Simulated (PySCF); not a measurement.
Fm⁹⁴⁺ (fermium, charge +94) across methods

[He] 2s2 2p2, high-spin 3P determinant. All numbers are calculated (PySCF 2.14, the spin-free X2C one-electron Hamiltonian (Gaussian nucleus), in an even-tempered Gaussian basis (18 s from 89 bohr⁻², ratio 2.2; 13 p from 120 bohr⁻², ratio 2.2; 5 d from 420 bohr⁻², ratio 2.4; 5 f from 630 bohr⁻², ratio 2.4; 4 g from 950 bohr⁻², ratio 2.4)).

```
   method   E (hartree)  mean ε 2s α (eV)  mean ε 2s β (eV)  mean ε 2p α (eV)  Σ⟨r²⟩ (bohr²)   ⟨S²⟩
     PBE0     -17247.02          -38964.8          -38840.6          -33940.3        0.01097  2.000
   r2SCAN     -17246.49          -38927.2          -38804.3          -33907.5        0.01097  2.000
      LDA     -17230.56          -38863.7          -38760.9          -33862.5        0.01098  2.000
      UHF  -17243.22053          -39176.3          -38981.3          -34126.2        0.01097  2.000
BHandHLYP     -17246.47          -39037.1          -38889.5          -34004.2        0.01097  2.000
      M06     -17247.58          -38970.3          -38848.5          -33939.3        0.01097  2.000
```

(1) Estimate the same row for PBE.

Spin-orbit coupling is strong in this species (close to jj coupling), so the high-spin LS determinant is a model state, not a physical level.

Results:

(1) E (hartree) = -17248.24; mean ε 2s α (eV) = -38893.8; mean ε 2s β (eV) = -38793.0; mean ε 2p α (eV) = -33878.0; Σ⟨r²⟩ (bohr²) = 0.01097; ⟨S²⟩ = 2.000.
